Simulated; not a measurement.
Consider the cleavage of the B–Si bond: `B[SiH2]C#N` + `[SiH3]C[AsH2]` → `B[AsH]C[SiH3]` + `N#C[SiH3]`.

Gas-phase electronic energies from the program, PBE0-D4/def2-TZVP geometries. CCSD(T)/CBS adds triple-zeta CCSD(T) − MP2 to the extrapolated MP2 energy (def2 sets, frozen cores). This one scheme is used for every species. DFT in def2-TZVPP. For As outer-core shells are correlated without core-valence functions, which leaves a few kJ/mol of doubt a bond. Scalar relativity is left out up to krypton. One conformer a species, not always the lowest.

`B[SiH2]C#N`:

```xyz
8

B    -0.226    1.237    0.849
Si    0.497   -0.442    0.017
C    -0.583   -1.083   -1.344
N    -1.274   -1.459   -2.186
H    -1.241    1.752    0.493
H     0.393    1.737    1.739
H     0.599   -1.535    1.019
H     1.834   -0.207   -0.587
```

`[SiH3]C[AsH2]`:

Cartesian coordinates in Å:
```
Si 1.188 -0.348 0.058
C -0.580 -0.535 -0.511
As -1.803 0.876 0.153
H 2.057 -1.436 -0.475
H 1.244 -0.387 1.543
H 1.730 0.956 -0.408
H -0.645 -0.517 -1.602
H -0.998 -1.491 -0.184
H -0.879 2.046 -0.171
H -1.314 0.837 1.598
```

`B[AsH]C[SiH3]`:

Z-matrix (Å, degrees):
```
C
As 1 1.971
Si 1 1.868 2 111.9
H 1 1.091 2 108.3 3 124.3
H 1 1.093 2 105.9 3 -120.6
B 2 1.972 1 104.6 3 61.0
H 2 1.515 1 100.9 3 -43.2
H 3 1.488 1 108.9 2 -60.6
H 3 1.491 1 112.2 2 178.7
H 3 1.487 1 109.7 2 58.1
H 6 1.195 2 119.3 1 39.7
H 6 1.193 2 119.4 1 -150.6
```

`N#C[SiH3]`:

Cartesian coordinates in Å:
```
N -2.267 0.761 0.331
C -1.186 0.397 0.174
Si 0.550 -0.185 -0.080
H 1.401 0.509 0.911
H 0.938 0.166 -1.464
H 0.564 -1.649 0.128
```

CCSD(T)/CBS gives -46.1 kJ/mol.

Q: Another level gave -39.0 kJ/mol. Which?
A. HF/def2-TZVPP
B. SCS-MP2/def2-TZVPP
C. ωB97X-V/def2-TZVPP
D. MP2/def2-TZVPP

A: C. ωB97X-V -39.0, SCS-MP2/def2-TZVPP -47.2, MP2/def2-TZVPP -52.9, HF/def2-TZVPP -33.5 kJ/mol.

Largest T1 diagnostic among the species: 0.014.

The D4 term adds −3.3 kJ/mol with B3LYP and −1.8 kJ/mol with PBE0; it sums over pairs of atoms, weighted by their polarisabilities, and B3LYP, whose exchange is more repulsive, gets the larger term. In def2-TZVPP, CCSD(T) changes the Hartree–Fock value by −11.9 kJ/mol (the triples alone add −3.0 kJ/mol) and MP2 changes it by −19.4 kJ/mol.

B3LYP here is the variant with VWN-RPA as its local correlation; programs differ in this.

CCSD(T)/CBS has its own doubt, a few kJ/mol and more with outer-core shells, so smaller differences from it don't rank the levels.

Wall times of runs on species here (6 to 12 atoms): PBE0-D4/def2-TZVPP single point (4 runs), 0.65 to 5.5 s each; wB97X-V/def2-TZVPP single point (4 runs), 2.1 to 13 s each; PBE0-D4/def2-TZVP relaxation (4 runs), 4.7 s to 2.7 min each; CCSD(T)/def2-TZVPP single point (4 runs), 4.8 s to 2.7 min each; PBE0-D4/def2-TZVP vibrational analysis (3 runs), 17 s to 3.5 min each. They ran on 2 to 4 threads of various Arm Neoverse processors. The hosts were shared, so the times are rough. The program was a development build.
